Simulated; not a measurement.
One change: `[OH][Ta]([OH])([F])([F])[F]` becomes `C[O][Ta]([OH])([OH])([F])[F]`.

PBE0-D4/def2-TZVP geometries, multiplicity 1. Each molecule was computed in one conformer, which needn't be the lowest.

Elements past krypton have def2 core potentials.

```tsv
property	`[OH][Ta]([OH])([F])([F])[F]`
LUMO energy (ωB97M-V/def2-TZVPP) / eV	0.69
HOMO energy (PBE0/def2-TZVPP) / eV	-10.21
LUMO energy (PBE0/def2-TZVPP) / eV	-1.52
HOMO–LUMO gap (PBE/def2-TZVPP) / eV	6.05
HOMO energy (ωB97M-V/def2-TZVPP) / eV	-12.65
size of the dipole moment (PBE/def2-TZVPP) / D	4.33
```

(1) Give the same properties after the change, and the shifts. (Estimate.)

## Answers

(1) Computed: 
| property | `C[O][Ta]([OH])([OH])([F])[F]` | shift |
| --- | --- | --- |
| LUMO energy (ωB97M-V/def2-TZVPP) / eV | 1.08 | 0.39 |
| HOMO energy (PBE0/def2-TZVPP) / eV | -9.08 | 1.13 |
| LUMO energy (PBE0/def2-TZVPP) / eV | -1.11 | 0.41 |
| HOMO–LUMO gap (PBE/def2-TZVPP) / eV | 5.56 | -0.49 |
| HOMO energy (ωB97M-V/def2-TZVPP) / eV | -11.46 | 1.19 |
| size of the dipole moment (PBE/def2-TZVPP) / D | 2.24 | -2.09 |

With PBE0 the HOMO rises by 1.13 eV and the LUMO rises by 0.41 eV, so the gap narrows by about 0.72 eV. PBE moves the HOMO by 0.90 eV and ωB97M-V by 1.19 eV. Dipoles are sizes alone; their direction can turn.

Positive LUMOs are unbound, so they and the gaps depend on the basis.

Wall-clock times of runs on species here (8 to 12 atoms): PBE0-D4/def2-TZVPP single point (2 runs), 2.1 to 2.2 s each on 2 to 4 threads, plus one NVIDIA H100 GPU for one of the runs; PBE0-D4/def2-TZVP vibrational analysis, 87 s on 4 threads. The processor was AMD EPYC 7R13 (where recorded). Some hosts and some GPUs were shared, and the program was a development build.
